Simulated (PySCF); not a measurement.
PySCF job for C2H7S, SMILES CC[SH2+], charge +1, PBE0/def2-TZVPD. Geometry optimised at r2SCAN-D4/def2-SVP. The isomer is the one that the SMILES or the coordinates give; other isomers of the formula were not compared.

```python
import numpy as np
from pyscf import gto, scf, dft, lo
from pyscf.data import radii
from pyscf.prop.polarizability import rks as pol

mol = gto.M(
    atom='''
    C    -0.36219126   -1.67366613    0.00000000
    C     0.66218692   -0.56538823   -0.00000000
    S    -0.04278008    1.15271879    0.00000000
    H    -0.99677483   -1.65852342    0.89885511
    H    -0.99677482   -1.65852342   -0.89885512
    H     0.18502720   -2.62998330   -0.00000000
    H     1.31297431   -0.55169049    0.88989165
    H     1.31297432   -0.55169049   -0.88989164
    H    -0.96645943    1.02061829   -0.99298221
    H    -0.96645944    1.02061830    0.99298220
    ''',
    basis='def2-TZVPD',
    charge=1,
    spin=0,
    symmetry=True,
    max_memory=1600,
    verbose=4,
)
mf = dft.RKS(mol, xc='pbe0').density_fit(auxbasis='def2-universal-jkfit')
mf.grids.level = 3
mf.conv_tol = 1e-10
mf.max_cycle = 100
mf.kernel()
mf.analyze()

# [left out here: the lines that compute and print the populations, bond orders and multipoles]
```

Log of the run:

```
[...]
MO #124 (A" #46), energy= 1.79132471894734 occ= 0
MO #125 (A' #79), energy= 1.8094457535814 occ= 0
MO #126 (A' #80), energy= 1.82974405212602 occ= 0
MO #127 (A" #47), energy= 1.86645394376717 occ= 0
MO #128 (A' #81), energy= 1.91032299783523 occ= 0
MO #129 (A" #48), energy= 1.92908228418368 occ= 0
MO #130 (A' #82), energy= 1.97091751121446 occ= 0
MO #131 (A' #83), energy= 2.00874026508966 occ= 0
MO #132 (A" #49), energy= 2.04335461192541 occ= 0
MO #133 (A' #84), energy= 2.08222421651264 occ= 0
MO #134 (A' #85), energy= 2.14611612288978 occ= 0
MO #135 (A' #86), energy= 2.23773736851193 occ= 0
MO #136 (A' #87), energy= 2.25212471165098 occ= 0
MO #137 (A" #50), energy= 2.25282472573938 occ= 0
MO #138 (A" #51), energy= 2.3030479590735 occ= 0
MO #139 (A' #88), energy= 2.34582255692205 occ= 0
MO #140 (A" #52), energy= 2.38179471664965 occ= 0
MO #141 (A' #89), energy= 2.42306558298355 occ= 0
MO #142 (A" #53), energy= 2.46558332686564 occ= 0
MO #143 (A' #90), energy= 2.48083945202758 occ= 0
MO #144 (A" #54), energy= 2.52692903505771 occ= 0
MO #145 (A' #91), energy= 2.53256811512547 occ= 0
MO #146 (A" #55), energy= 2.57961266009262 occ= 0
MO #147 (A' #92), energy= 2.62786242685992 occ= 0
MO #148 (A' #93), energy= 2.65617664869148 occ= 0
MO #149 (A" #56), energy= 2.68321772638327 occ= 0
MO #150 (A' #94), energy= 2.72968146584126 occ= 0
MO #151 (A' #95), energy= 2.74964222775697 occ= 0
MO #152 (A' #96), energy= 2.88830991902385 occ= 0
MO #153 (A" #57), energy= 2.95970648980667 occ= 0
MO #154 (A" #58), energy= 2.97282957976074 occ= 0
MO #155 (A' #97), energy= 2.9884221929969 occ= 0
MO #156 (A" #59), energy= 3.00900900473781 occ= 0
MO #157 (A' #98), energy= 3.0207309371202 occ= 0
MO #158 (A' #99), energy= 3.07337041155144 occ= 0
MO #159 (A" #60), energy= 3.12131155966614 occ= 0
MO #160 (A' #100), energy= 3.20729209908438 occ= 0
MO #161 (A" #61), energy= 3.26961294062846 occ= 0
MO #162 (A' #101), energy= 3.29855661374134 occ= 0
MO #163 (A" #62), energy= 3.30480629585049 occ= 0
MO #164 (A" #63), energy= 3.346823866728 occ= 0
MO #165 (A' #102), energy= 3.39322222952122 occ= 0
MO #166 (A' #103), energy= 3.51757690609778 occ= 0
MO #167 (A" #64), energy= 3.59730277936001 occ= 0
MO #168 (A' #104), energy= 3.67670794587512 occ= 0
MO #169 (A" #65), energy= 3.82251812734554 occ= 0
MO #170 (A' #105), energy= 3.84399851610274 occ= 0
MO #171 (A' #106), energy= 3.86332389715766 occ= 0
MO #172 (A' #107), energy= 4.15123557056517 occ= 0
MO #173 (A" #66), energy= 4.23622455533893 occ= 0
MO #174 (A" #67), energy= 4.27160508389236 occ= 0
MO #175 (A' #108), energy= 4.34108545085626 occ= 0
MO #176 (A' #109), energy= 4.48307868857534 occ= 0
MO #177 (A' #110), energy= 4.71735683338444 occ= 0
MO #178 (A' #111), energy= 8.88451419124657 occ= 0
MO #179 (A" #68), energy= 8.90400297976919 occ= 0
MO #180 (A' #112), energy= 9.14775805059978 occ= 0
MO #181 (A' #113), energy= 19.4625200491879 occ= 0
MO #182 (A' #114), energy= 22.2918988470269 occ= 0
MO #183 (A' #115), energy= 22.3534166123865 occ= 0
 ** Mulliken pop on meta-lowdin orthogonal AOs  **
 ** Mulliken pop  **
pop of  0 C 1s            1.99990
pop of  0 C 2s            1.03403
pop of  0 C 3s            0.00211
pop of  0 C 4s            0.00111
pop of  0 C 5s            0.00018
pop of  0 C 6s            0.00024
pop of  0 C 2px           1.08075
pop of  0 C 2py           1.06269
pop of  0 C 2pz           1.15199
pop of  0 C 3px           0.00194
pop of  0 C 3py           0.00173
pop of  0 C 3pz           0.00185
pop of  0 C 4px           0.00034
pop of  0 C 4py           0.00042
pop of  0 C 4pz           0.00024
pop of  0 C 3dxy          0.00167
pop of  0 C 3dyz          0.00032
pop of  0 C 3dz^2         0.00130
pop of  0 C 3dxz          0.00120
pop of  0 C 3dx2-y2       0.00016
pop of  0 C 4dxy          0.00034
pop of  0 C 4dyz          0.00032
pop of  0 C 4dz^2         0.00026
pop of  0 C 4dxz          0.00065
pop of  0 C 4dx2-y2       0.00060
pop of  0 C 5dxy          0.00034
pop of  0 C 5dyz          0.00028
pop of  0 C 5dz^2         0.00024
pop of  0 C 5dxz          0.00020
pop of  0 C 5dx2-y2       0.00024
pop of  0 C 4f-3          0.00005
pop of  0 C 4f-2          0.00002
pop of  0 C 4f-1          0.00004
pop of  0 C 4f+0          0.00002
pop of  0 C 4f+1          0.00127
pop of  0 C 4f+2          0.00003
pop of  0 C 4f+3          0.00061
pop of  1 C 1s            1.99991
pop of  1 C 2s            1.07168
pop of  1 C 3s            0.00201
pop of  1 C 4s            0.00117
pop of  1 C 5s            0.00036
pop of  1 C 6s            0.00082
pop of  1 C 2px           1.08334
pop of  1 C 2py           0.87186
pop of  1 C 2pz           1.18081
pop of  1 C 3px           0.00188
pop of  1 C 3py           0.00172
pop of  1 C 3pz           0.00171
pop of  1 C 4px           0.00036
pop of  1 C 4py           0.00082
pop of  1 C 4pz           0.00090
pop of  1 C 3dxy          0.00216
pop of  1 C 3dyz          0.00099
pop of  1 C 3dz^2         0.00182
pop of  1 C 3dxz          0.00138
pop of  1 C 3dx2-y2       0.00126
pop of  1 C 4dxy          0.00046
pop of  1 C 4dyz          0.00093
pop of  1 C 4dz^2         0.00021
pop of  1 C 4dxz          0.00067
pop of  1 C 4dx2-y2       0.00056
pop of  1 C 5dxy          0.00030
pop of  1 C 5dyz          0.00139
pop of  1 C 5dz^2         0.00029
pop of  1 C 5dxz          0.00038
pop of  1 C 5dx2-y2       0.00058
pop of  1 C 4f-3          0.00014
pop of  1 C 4f-2          0.00003
pop of  1 C 4f-1          0.00009
pop of  1 C 4f+0          0.00004
pop of  1 C 4f+1          0.00132
pop of  1 C 4f+2          0.00011
pop of  1 C 4f+3          0.00059
pop of  2 S 1s            1.99999
pop of  2 S 2s            1.99974
pop of  2 S 3s            1.62497
pop of  2 S 4s            0.00175
pop of  2 S 5s            0.00076
pop of  2 S 6s            0.00029
pop of  2 S 2px           1.99990
pop of  2 S 2py           1.99991
pop of  2 S 2pz           1.99988
pop of  2 S 3px           1.30009
pop of  2 S 3py           1.41877
pop of  2 S 3pz           1.10926
pop of  2 S 4px           0.00899
pop of  2 S 4py           0.00443
pop of  2 S 4pz           0.01445
pop of  2 S 5px           0.00029
pop of  2 S 5py           0.00054
pop of  2 S 5pz           0.00026
pop of  2 S 6px           0.00009
pop of  2 S 6py           0.00021
pop of  2 S 6pz           0.00005
pop of  2 S 7px           0.00006
pop of  2 S 7py           0.00009
pop of  2 S 7pz           0.00005
pop of  2 S 3dxy          0.00455
pop of  2 S 3dyz          0.00423
pop of  2 S 3dz^2         0.00275
pop of  2 S 3dxz          0.01855
pop of  2 S 3dx2-y2       0.01155
pop of  2 S 4dxy          0.00056
pop of  2 S 4dyz          0.00055
pop of  2 S 4dz^2         0.00055
pop of  2 S 4dxz          0.00224
pop of  2 S 4dx2-y2       0.00056
pop of  2 S 5dxy          0.00041
pop of  2 S 5dyz          0.00036
pop of  2 S 5dz^2         0.00015
pop of  2 S 5dxz          0.00025
pop of  2 S 5dx2-y2       0.00031
pop of  2 S 4f-3          0.00003
pop of  2 S 4f-2          0.00007
pop of  2 S 4f-1          0.00003
pop of  2 S 4f+0          0.00003
pop of  2 S 4f+1          0.00104
pop of  2 S 4f+2          0.00012
pop of  2 S 4f+3          0.00061
pop of  3 H 1s            0.84978
pop of  3 H 2s            0.00373
pop of  3 H 3s            0.00235
pop of  3 H 2px           0.00059
pop of  3 H 2py           0.00033
pop of  3 H 2pz           0.00071
pop of  3 H 3px           0.00046
pop of  3 H 3py           0.00077
pop of  3 H 3pz           0.00032
pop of  4 H 1s            0.84978
pop of  4 H 2s            0.00373
pop of  4 H 3s            0.00235
pop of  4 H 2px           0.00059
pop of  4 H 2py           0.00033
pop of  4 H 2pz           0.00071
pop of  4 H 3px           0.00046
pop of  4 H 3py           0.00077
pop of  4 H 3pz           0.00032
pop of  5 H 1s            0.81879
pop of  5 H 2s            0.00414
pop of  5 H 3s            0.00256
pop of  5 H 2px           0.00022
pop of  5 H 2py           0.00114
pop of  5 H 2pz           0.00016
pop of  5 H 3px           0.00071
pop of  5 H 3py           0.00020
pop of  5 H 3pz           0.00070
pop of  6 H 1s            0.81772
pop of  6 H 2s            0.00443
pop of  6 H 3s            0.00285
pop of  6 H 2px           0.00090
pop of  6 H 2py           0.00043
pop of  6 H 2pz           0.00082
pop of  6 H 3px           0.00057
pop of  6 H 3py           0.00098
pop of  6 H 3pz           0.00054
pop of  7 H 1s            0.81772
pop of  7 H 2s            0.00443
pop of  7 H 3s            0.00285
pop of  7 H 2px           0.00090
pop of  7 H 2py           0.00043
pop of  7 H 2pz           0.00082
pop of  7 H 3px           0.00057
pop of  7 H 3py           0.00098
pop of  7 H 3pz           0.00054
pop of  8 H 1s            0.81676
pop of  8 H 2s            0.00961
pop of  8 H 3s            0.00196
pop of  8 H 2px           0.00223
pop of  8 H 2py           0.00028
pop of  8 H 2pz           0.00383
pop of  8 H 3px           0.00128
pop of  8 H 3py           0.00123
pop of  8 H 3pz           0.00069
pop of  9 H 1s            0.81676
pop of  9 H 2s            0.00961
pop of  9 H 3s            0.00196
pop of  9 H 2px           0.00223
pop of  9 H 2py           0.00028
pop of  9 H 2pz           0.00383
pop of  9 H 3px           0.00128
pop of  9 H 3py           0.00123
pop of  9 H 3pz           0.00069
 [note: PySCF takes these on meta-Lowdin orbitals]
 ** Mulliken atomic charges  **
charge of    0C =     -0.34971
charge of    1C =     -0.23506
charge of    2S =      0.46568
charge of    3H =      0.14097
charge of    4H =      0.14097
charge of    5H =      0.17137
charge of    6H =      0.17076
charge of    7H =      0.17076
charge of    8H =      0.16212
charge of    9H =      0.16212

WARN: System has nonzero charge 1; the dipole moment is origin-dependent.
Location of origin: [0. 0. 0.]

Dipole moment(X, Y, Z, Debye): -0.73617,  1.00122, -0.00000
Mulliken charges [-0.7162 -0.0975 -0.1146  0.2734  0.2734  0.1938  0.2739  0.2739  0.3199
  0.3199] spin [0. 0. 0. 0. 0. 0. 0. 0. 0. 0.]
lowdin charges [-0.1392 -0.4534  1.0746  0.0934  0.0934  0.105   0.1031  0.1031  0.01
  0.01  ] spin [0. 0. 0. 0. 0. 0. 0. 0. 0. 0.]
meta_lowdin charges [-0.3497 -0.2351  0.4657  0.141   0.141   0.1714  0.1708  0.1708  0.1621
  0.1621] spin [0. 0. 0. 0. 0. 0. 0. 0. 0. 0.]
IAO charges [-0.4419 -0.3216  0.4814  0.1725  0.1725  0.2035  0.2038  0.2038  0.163
  0.163 ] spin [0. 0. 0. 0. 0. 0. 0. 0. 0. 0.]
bond order C1-C2: Mayer 0.897, Wiberg (Lowdin) 1.457
bond order C1-S3: Mayer 0.085, Wiberg (Lowdin) 0.261
bond order C2-S3: Mayer 0.716, Wiberg (Lowdin) 1.449
bond order C1-H4: Mayer 0.915, Wiberg (Lowdin) 0.855
bond order C2-H4: Mayer -0.004, Wiberg (Lowdin) 0.171
bond order C1-H5: Mayer 0.915, Wiberg (Lowdin) 0.855
bond order C2-H5: Mayer -0.004, Wiberg (Lowdin) 0.171
bond order H4-H5: Mayer 0.064, Wiberg (Lowdin) 0.104
bond order C1-H6: Mayer 0.987, Wiberg (Lowdin) 0.843
bond order C2-H6: Mayer 0.028, Wiberg (Lowdin) 0.175
bond order H4-H6: Mayer 0.074, Wiberg (Lowdin) 0.105
bond order H5-H6: Mayer 0.074, Wiberg (Lowdin) 0.105
bond order C1-H7: Mayer 0.036, Wiberg (Lowdin) 0.148
bond order C2-H7: Mayer 0.907, Wiberg (Lowdin) 0.833
bond order S3-H7: Mayer -0.002, Wiberg (Lowdin) 0.151
bond order C1-H8: Mayer 0.036, Wiberg (Lowdin) 0.148
bond order C2-H8: Mayer 0.907, Wiberg (Lowdin) 0.833
bond order S3-H8: Mayer -0.002, Wiberg (Lowdin) 0.151
bond order C2-H9: Mayer -0.008, Wiberg (Lowdin) 0.149
bond order S3-H9: Mayer 0.852, Wiberg (Lowdin) 1.067
bond order C2-H10: Mayer -0.008, Wiberg (Lowdin) 0.149
bond order S3-H10: Mayer 0.852, Wiberg (Lowdin) 1.067
bond order H9-H10: Mayer -0.000, Wiberg (Lowdin) 0.113
dipole / D [-0.7362  1.0012 -0.    ] traceless quadrupole (Buckingham) / D A [[-1.5599 -3.8407  0.    ]
 [-3.8407  3.3983  0.    ]
 [ 0.      0.     -1.8385]]
ESP charges [-0.5644  0.0102  0.176   0.1831  0.1831  0.234   0.159   0.159   0.23
  0.23  ]
Isotropic polarizability 42.6049262057
Polarizability anisotropy 12.3894599299
```

The calculation finished and met its thresholds. The polarizabilities are in bohr³. The printed anisotropy is formed from the diagonal elements of the tensor alone (39.77, 50.74, 37.30); it leaves out the xy element, −2.37, so the rotation-invariant anisotropy is somewhat larger.
